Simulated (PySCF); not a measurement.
## Working out the ionisation energy of U

U [Rn] 5f3 6d1 7s2 (high-spin determinant) → U⁺ [Rn] 5f3 7s2 (high-spin determinant). All numbers are calculated (PySCF 2.14, the spin-free X2C one-electron Hamiltonian (Gaussian nucleus), in ANO-RCC-VTZP). Frozen: [Kr] 4d10 4f14. Energies in hartree (1 hartree = 27.21139 eV):

```tsv
part	U (lower)	U⁺ (upper)
UHF	-27978.643901	-27978.456468
CCSD correlation	-0.889953	-0.870053
(T)	-0.033563	-0.030677
```

Question: What does Hartree-Fock give?

Answer: (-27978.456468) − (-27978.643901) = 0.187433 hartree = 5.100 eV.

Question: What do CCSD and CCSD(T) give?

Answer: The CCSD correlation energies differ by 0.019900 hartree = 0.542 eV and the triples by 0.002886 hartree = 0.079 eV, so CCSD gives 5.642 eV and CCSD(T) 5.721 eV.

A first-order spin-orbit estimate adds 0.211 eV to CCSD(T) (valence and next inner shell), giving 5.932 eV against 6.194 eV (measured; NIST Atomic Spectra Database, ionization energies).

One determinant mixes LS terms, so it does not stand for a single term.

What remains against the reference includes basis incompleteness, the frozen core and higher excitations.

Two of the runs behind this (PySCF) needed 11 min of wall time each, on one thread of Arm Neoverse V1. The hosts were shared with other jobs. Work shared with other runs, such as the integrals, isn't counted.
